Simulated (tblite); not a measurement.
Isomers of C8H8Cl (doublet state). Method: GFN2-xTB as coded in tblite; computed harmonic values from a numerical Hessian at the method's own geometry, unscaled. The method is semi-empirical: single wavenumbers can be off by several per cent or more. One conformer each. Open shells enter through the occupations alone, without spin polarisation, and single modes of such species can be off by tens of per cent.

Electronic energies: GFN2-xTB at the same geometries; isomer energies are rough at this level and their order can be wrong.

```csv
SMILES,"electronic energy, lowest = 0 (kJ/mol)"
Cl/[C]=C\C#CC1CCC1,108.1
Cl/C=C/C#CC1C[CH]C1,104.2
Cl/C=C/C#C[C]1CCC1,0.0
```

Q: How do GFN2-xTB zero-point energies change the relative energies?

A: 
```json
{"SMILES": "Cl/C=C/C#C[C]1CCC1", "ZPE (kJ/mol)": "336.0", "of it from modes above 1550 cm⁻¹": "166.0", "electronic (kJ/mol)": "0.0", "with ZPE, lowest = 0 (kJ/mol)": "0.0", "lowest mode (cm⁻¹)": "47", "rings": "1"}
{"SMILES": "Cl/C=C/C#CC1C[CH]C1", "ZPE (kJ/mol)": "330.1", "of it from modes above 1550 cm⁻¹": "166.5", "electronic (kJ/mol)": "104.2", "with ZPE, lowest = 0 (kJ/mol)": "98.3", "lowest mode (cm⁻¹)": "11i", "rings": "1"}
{"SMILES": "Cl/[C]=C\\C#CC1CCC1", "ZPE (kJ/mol)": "340.8", "of it from modes above 1550 cm⁻¹": "167.8", "electronic (kJ/mol)": "108.1", "with ZPE, lowest = 0 (kJ/mol)": "112.9", "lowest mode (cm⁻¹)": "1", "rings": "1"}
```

The zero-point energies span 10.7 kJ/mol, from `Cl/C=C/C#CC1C[CH]C1` to `Cl/[C]=C\C#CC1CCC1`. Slightly imaginary modes are left out of the zero-point energy: `Cl/C=C/C#CC1C[CH]C1` 10.5i cm⁻¹. The order is unchanged.

Timing: 3 timed runs behind this (GFN2-xTB harmonic vibrations; inputs of 17 atoms) took 0.51 to 0.64 s of wall time each, on one thread of Arm Neoverse V1 or Arm Neoverse V2. The hosts were shared, so the times are rough.
